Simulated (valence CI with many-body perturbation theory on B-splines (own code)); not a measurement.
# Hs XLIII: one-electron terms

Method: valence CI with perturbative core correlation (CI+MBPT): six valence electrons over a frozen Dirac-Fock core [Kr] 4d10 4f14, a basis of 9 s, 9 p, 8 d, 6 f, 3 g, 1 h functions for each j, with the one-electron correlation potential Σ1 (screened to all orders), the two-electron term Σ2, the three-electron term Σ3, Breit, model QED; selected single and double excitations, second order for the rest, scaled by the run's own slope (own B-spline code, finite nucleus).

The last digits are not significant, and no measured levels were compared; by estimate large intervals hold to a few tenths of a per cent, small ones and those within an open d or f shell to about a per cent. The list stops below the first excitations out of the core. The start configuration was taken from a lighter ion of the sequence.

These are the spectroscopic orbitals of the CI (the correlating ones are not listed), shaped by the core and the other valence electrons. h is the expectation value of the core's Dirac-Fock operator, without the valence repulsion; Σ1 is computed up to l = 3 at one energy for each symmetry, that of its lowest orbital but kept below the first core excitation, so for empty shells it is not the orbital's own correlation shift; Breit and QED include the response of the core, and the two lowest orbitals of each symmetry also the frequency dependence of Breit exchange, which makes a step in that column.

```
Orbital  h (hartree)  Σ1 (cm⁻¹)  Breit (cm⁻¹)  QED (cm⁻¹)  ⟨r⟩ (bohr)
  5s1/2      -81.431     -27612         20539       15131      0.4593
  6s1/2      -50.309      -9573          9398        7037      0.7488
  7s1/2      -34.261      -4611          4978        3812       1.110
  8s1/2      -24.858      -2642          3013        2319       1.539
  5p1/2      -77.581     -28262         31100        3024      0.4637
  6p1/2       -48.32      -9819         14280        1404      0.7632
  7p1/2      -33.115      -4817          7597         776       1.131
  8p1/2      -24.137      -2786          4648         476       1.568
  5p3/2      -69.484     -19824         13008        3108      0.5219
  6p3/2      -44.339      -7670          6286        1517      0.8355
  7p3/2      -30.843      -3953          4181         862       1.218
  8p3/2      -22.716      -2349          2607         539       1.669
  5d3/2      -63.636     -18243         10893        -463      0.5325
  6d3/2       -41.25      -7429          5382        -219      0.8632
  7d3/2      -29.025      -3982          3132        -124       1.260
  5d5/2      -62.206     -16580          7214        98.4      0.5471
  6d5/2      -40.517      -6888          3568        57.4      0.8803
  7d5/2      -28.595      -3716          2134        36.1       1.280
  5f5/2      -55.099     -14996          3875        -567      0.5585
  6f5/2      -36.842      -6528          2082        -297      0.9113
  5f7/2      -54.695     -14261          2029        -315      0.5642
  6f7/2      -36.626      -6199          1040        -164      0.9176
  5g7/2      -48.021                     1057        -152      0.5577
  5g9/2      -47.952                      127       -78.4      0.5595
```

Among the shells of the start configuration 5s2 5p4, Σ1 is largest in size for 5p1/2, where it is 0.17 % of h.

Lowest root of each symmetry, sizes in configuration state functions:

```csv
J,Parity,Roots,Reference,Variational,Second order,Change by selected CI (cm⁻¹),Change by second order (cm⁻¹)
0,even,3,23,21476,680919,-19289,-14
1,even,2,46,40056,1769399,-15403,-44
2,even,4,65,59967,3159980,-15588,-37
3,even,1,50,43181,2252683,-27481,-108
4,even,1,36,47042,2276154,-28249,-115
0,odd,2,19,22904,577616,-23827,-22
1,odd,4,51,59278,2127860,-24332,-62
2,odd,4,66,56787,3147871,-23913,-154
3,odd,3,66,54507,3243169,-25043,-137
4,odd,2,56,52126,3399439,-24441,-114
```

Run time: the run behind this took 7.2 min of wall time on one thread of Intel Xeon at 2.3 GHz. The host was shared with other jobs.
